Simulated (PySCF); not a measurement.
## Relativistic effects on the NMR shieldings of [PdH(CO)3]- (SMILES [H][Pd-](<-[C-]#[O+])(<-[C-]#[O+])<-[C-]#[O+])

Geometry:
```
atom   x (Å)   y (Å)   z (Å)
 Pd1   0.019  -0.014  -0.034
  H2  -0.027  -0.030   1.642
  C3   1.948   0.011  -0.252
  O4   3.099   0.027  -0.166
  C5  -0.946   1.645  -0.320
  O6  -1.532   2.639  -0.280
  C7  -0.925  -1.680  -0.347
  O8  -1.498  -2.682  -0.326
```

Total charge -1.

Calculated values (PySCF 2.14 with density-fitted X2C routines): GIAO shieldings, PBE0/pcJ-1 (dyall-v2z on Pd), no solvent, Gaussian nuclear model, structure from PBE0-D3(BJ)/def2-SVP.

Equivalent atoms are averaged.

Isotropic shieldings, Schrödinger Hamiltonian:
```csv
atoms,σ (ppm)
Pd1,882
O4/O6/O8,-104.8
C3/C5/C7,-45.1
H2,31.56
```

Question: Give the shieldings of the two-component calculation and the changes.

Answer: 
```
   atoms  place against the nearest atom past Zn  scalar change  spin change  σ, full (ppm)
     Pd1                                  itself            -13         +691           1560
O4/O6/O8                            2 bonds away           +7.1         +4.1          -93.6
C3/C5/C7                                  bonded           +1.6         +9.3          -34.2
      H2                                  bonded          +0.23        +4.45          36.25
```

Scalar change: spin-free X2C less non-relativistic. Spin change: spin–orbit X2C less spin-free X2C; at a heavy nucleus it also holds the spin-dependent field terms, which shield all compounds of the element alike (a few ppm at F already). Among H and C the largest spin change is at C3/C5/C7 (bonded): shielded by 9.3 ppm, so its chemical shift falls against a spin-free estimate.

Question: How much does spin–orbit coupling lower the total energy, and what happens to the HOMO–LUMO gap?

Answer: With screened-nuclear spin–orbit coupling the energy falls by 13.0 eV, nearly all of it in the cores of the heavy atoms; the gap goes from 4.65 to 4.64 eV.

Time and hardware: 3 timed runs behind this (PBE0/pcJ-1 Pd:dyall-v2z NMR shielding; inputs of 8 atoms) took 84 s to 5 min of wall time each, on one thread of Intel Xeon Platinum 8488C. The hosts were shared, so the times are rough.
